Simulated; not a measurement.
Reactions of `[SiH3][SiH](Br)Br`.

Calculated with an electronic-structure code (gas phase, PBE0-D4/def2-TZVP geometries, no zero-point term in ΔE). CCSD(T)/CBS adds triple-zeta CCSD(T) − MP2 to the extrapolated MP2 energy (def2 sets, frozen cores). This one scheme is used for every species. DFT in def2-TZVPP. For Br, Ga outer-core shells are correlated without core-valence functions, which leaves a few kJ/mol of doubt a bond. Scalar relativity is left out up to krypton. Each species was taken in one conformer, which may not be the lowest.

```json
{"reaction": "`[SiH3][SiH](Br)Br` → `Br[SiH2]Br` + `[SiH2]`", "ωB97M-V (kcal/mol)": "55.8", "HF/CBS(def2) (kcal/mol)": "50.7", "ωB97X-V (kcal/mol)": "60.3", "r2SCAN-D4 (kcal/mol)": "63.4", "CCSD(T)/CBS(def2) (kcal/mol)": "57.8"}
{"reaction": "`[SiH3][SiH](Br)Br` + `[OH][Ga]([OH])[SH]` → `[OH][Ga]([SH])[O][SiH3]` + `Br[SiH2]Br`", "ωB97M-V (kcal/mol)": "-23.1", "HF/CBS(def2) (kcal/mol)": "-30.3", "ωB97X-V (kcal/mol)": "-22.1", "r2SCAN-D4 (kcal/mol)": "-20.9", "CCSD(T)/CBS(def2) (kcal/mol)": "-22.5"}
{"reaction": "`[SiH3][SiH](Br)Br` + CH₄ → `C[SiH](Br)Br` + SiH₄", "ωB97M-V (kcal/mol)": "-2.2", "HF/CBS(def2) (kcal/mol)": "-3.2", "ωB97X-V (kcal/mol)": "-1.0", "r2SCAN-D4 (kcal/mol)": "0.0", "CCSD(T)/CBS(def2) (kcal/mol)": "-1.0"}
{"reaction": "`[SiH3][SiH](Br)Br` + `OC(O)(O)F` → `OC(O)(F)O[SiH3]` + `Br[SiH2]Br`", "ωB97M-V (kcal/mol)": "-20.1", "HF/CBS(def2) (kcal/mol)": "-25.6", "ωB97X-V (kcal/mol)": "-19.1", "r2SCAN-D4 (kcal/mol)": "-17.7", "CCSD(T)/CBS(def2) (kcal/mol)": "-19.2"}
{"reaction": "`[SiH3][SiH](Br)Br` + `C[SiH2][AlH][OH]` → `C[SiH2][AlH][O][SiH3]` + `Br[SiH2]Br`", "ωB97M-V (kcal/mol)": "-25.0", "HF/CBS(def2) (kcal/mol)": "-32.6", "ωB97X-V (kcal/mol)": "-24.1", "r2SCAN-D4 (kcal/mol)": "-23.0", "CCSD(T)/CBS(def2) (kcal/mol)": "-24.3"}
{"reaction": "`[SiH3][SiH](Br)Br` → `[SiH3]Br` + `[SiH]Br`", "ωB97M-V (kcal/mol)": "44.7", "HF/CBS(def2) (kcal/mol)": "40.2", "ωB97X-V (kcal/mol)": "49.7", "r2SCAN-D4 (kcal/mol)": "51.4", "CCSD(T)/CBS(def2) (kcal/mol)": "47.5"}
{"reaction": "`[SiH3][SiH](Br)Br` → `Br[Si]Br` + SiH₄", "ωB97M-V (kcal/mol)": "31.3", "HF/CBS(def2) (kcal/mol)": "30.9", "ωB97X-V (kcal/mol)": "37.5", "r2SCAN-D4 (kcal/mol)": "36.6", "CCSD(T)/CBS(def2) (kcal/mol)": "34.8"}
{"reaction": "`[SiH3][SiH](Br)Br` + H₂ → `Br[SiH2]Br` + SiH₄", "ωB97M-V (kcal/mol)": "-4.7", "HF/CBS(def2) (kcal/mol)": "-11.8", "ωB97X-V (kcal/mol)": "-4.2", "r2SCAN-D4 (kcal/mol)": "-2.2", "CCSD(T)/CBS(def2) (kcal/mol)": "-3.4"}
{"reaction": "`[SiH3][SiH](Br)Br` + `OC([SiH3])S` → `[SiH3]OC([SiH3])S` + `Br[SiH2]Br`", "ωB97M-V (kcal/mol)": "-23.5", "HF/CBS(def2) (kcal/mol)": "-27.8", "ωB97X-V (kcal/mol)": "-22.4", "r2SCAN-D4 (kcal/mol)": "-21.6", "CCSD(T)/CBS(def2) (kcal/mol)": "-22.7"}
{"reaction": "`[SiH3][SiH](Br)Br` + HBr → `Br[SiH](Br)Br` + SiH₄", "ωB97M-V (kcal/mol)": "-21.4", "HF/CBS(def2) (kcal/mol)": "-22.6", "ωB97X-V (kcal/mol)": "-20.0", "r2SCAN-D4 (kcal/mol)": "-20.0", "CCSD(T)/CBS(def2) (kcal/mol)": "-20.7"}
```

Largest T1 diagnostic: 0.014, for `[SiH2]`.

Wall-clock times of runs on species here (2 to 14 atoms): PBE0-D4/def2-TZVPP single point (20 runs), 0.05 to 7 s each on 2 to 4 threads; r2SCAN-D4/def2-TZVPP single point (20 runs), 0.2 to 8.5 s each on 2 to 4 threads; wB97X-V/def2-TZVPP single point (20 runs), 0.15 to 16 s each on 2 to 4 threads; wB97M-V/def2-TZVPP single point (20 runs), 0.15 to 24 s each on 2 to 4 threads; CCSD(T)/def2-TZVPP single point (20 runs), 0.1 s to 7.1 min each on 2 to 4 threads, plus one NVIDIA H100 GPU for one of the runs; PBE0-D4/def2-TZVP vibrational analysis (16 runs), 0.15 s to 4.1 min each on 2 to 4 threads. They ran on various AMD EPYC, Arm Neoverse and Intel Xeon processors (where recorded). Some hosts and some GPUs were shared, so the times are rough. The program was a development build.
